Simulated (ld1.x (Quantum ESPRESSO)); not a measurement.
How hard is this Ga (Z = 31) TM potential?

| Property | Result |
| --- | --- |
| Element | Ga (Z = 31) |
| Generator | ld1.x (Quantum ESPRESSO) 7.5 |
| Type | norm-conserving Troullier–Martins (Kleinman–Bylander form) |
| Functional | PBE |
| Relativity | scalar-relativistic |
| Frozen core | [Ne] |
| Valence charge | 21 |
| Reference configuration | 3s2 3p6 3d10 4s2 4p1 |
| Partial waves | 3s (bound): rc 0.65 bohr; 3p (bound): rc 0.95 bohr; 3d (bound): rc 1.30 bohr |
| Local potential | the d channel |
| Core correction | none |

Occupied shells without a wave of their own: 4p, 4s. They enter only through the test configuration that unscreens the potential.

The pseudo-atom Hamiltonian at the reference potential is diagonalised in spherical Bessel functions j_l(qr) that vanish at 20 bohr, with q² up to the cutoff. All-electron valence levels (Ry): 3s -10.8870, 4s -0.6577, 3p -7.2660, 4p -0.1896, 3d -1.4078.

Task: How do the lowest levels (Ry) of each channel move with the cutoff, and are there ghosts?

Result:

```
cutoff (Ry)      s #1     s #2     s #3     p #1     p #2     d #1    f #1    f #2  Σ f·Δε (mRy)
          8   -7.8360  -0.3872  -0.0070  -1.3831  -0.0228   0.0468  0.1018  0.2253       56524.0
         25  -10.1447  -0.5815  -0.0228  -4.9177  -0.1109   0.0461  0.1018  0.2253       30216.2
         50  -10.2546  -0.5984  -0.0242  -6.9061  -0.1531   0.0194  0.1018  0.2253       17722.8
        100  -10.7520  -0.6001  -0.0244  -7.2631  -0.1668  -1.2645  0.1018  0.2253        1730.1
        180  -10.8453  -0.6032  -0.0246  -7.2656  -0.1674  -1.4072  0.1018  0.2253          94.4
        400  -10.8857  -0.6065  -0.0248  -7.2659  -0.1675  -1.4077  0.1018  0.2253           0.0
```

Result: no extra level below or beside the all-electron valence levels (s, p, d, f tested); 10 mRy is reached at 300 Ry and 1 mRy at over 300 Ry.

The potential misses its own reference levels by up to 0.7 eV. Its largest configuration-test error is +3342 meV.

The run behind this took 2.4 s on one thread (processor not recorded).
